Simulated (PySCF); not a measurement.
The PySCF input:
```python
from pyscf import gto, scf, dft

mol = gto.M(
    atom='''
P    -1.225133   -0.188584    0.402474
P     1.159231    0.206739   -0.320301
H    -1.604135    1.033873   -0.145799
H    -1.458348   -0.847191   -0.805348
H     1.546954   -0.879974    0.451617
H     2.504060    0.420960   -0.733077
''',
    basis='6-311g**',
    charge=0,
    spin=2,
    verbose=3,
)

mf = dft.UKS(mol)
mf.xc = 'mn15'
mf.kernel()
mf.analyze()
```

### Question
Give the HOMO energy at the level PySCF with MN15/6-311G**.

### Answer
-5.96 eV

### Question
Predict the total energy from MN15/6-311G**.

### Answer
-684.7885 Eh

### Question
What is the nuclear repulsion energy at this geometry, whatever the functional and basis?

### Answer
81.2788 Eh

The molecule is diphosphane, run as a triplet; its ground state is a singlet. The HOMO is the highest occupied spin-up level. The SCF solution isn't shown to be the lowest triplet.
